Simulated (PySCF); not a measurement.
Lowest empty level (eV) of eight silicon and germanium compounds: PBE beside r2SCAN, computed with PySCF for isolated molecules in the bases named; differences from unrounded values. The eight are the first of their class met in an unordered collection, after screening for sound electronic states; none was chosen by its value. Each molecule has one DFT geometry for both levels.

| molecule | basis | r2SCAN | PBE | difference |
|---|---|---|---|---|
| Si(H)(Cl)(Me)(NH2) (CH6ClNSi), SMILES C[SiH](Cl)N | def2-TZVP | 0.50 | -0.12 | -0.62 |
| Ge(H)(F)2(Et) (C2H6F2Ge), SMILES C[CH2][GeH]([F])[F] | def2-TZVP | 0.06 | -0.41 | -0.47 |
| propoxy(silyl)silane (C3H12OSi2), SMILES CCCO[SiH2][SiH3] | def2-TZVP | -0.82 | -1.12 | -0.29 |
| C₂H₄FNOSi, SMILES F[Si@@H](OC#N)C | def2-TZVP | -0.46 | -0.87 | -0.41 |
| H₄O₃SSi, SMILES O[Si](O)(O)S | def2-TZVP | -0.14 | -0.63 | -0.49 |
| Si(Cl)(F)2(SMe) (CH3ClF2SSi), SMILES S([Si](Cl)(F)F)C | def2-TZVP | -1.06 | -1.34 | -0.28 |
| C2H4ClFOSi, SMILES C[Si@@](F)(Cl)C=O | def2-TZVP | -3.04 | -3.21 | -0.18 |
| C₂H₁₀ClNSi₂, SMILES C[Si@H](Cl)[C@H](N)[SiH3] | def2-TZVP | 0.06 | -0.35 | -0.41 |

PBE lies below r2SCAN in 8 and above it in 0 of the eight; the mean signed difference is -0.39 and the largest -0.62 eV.
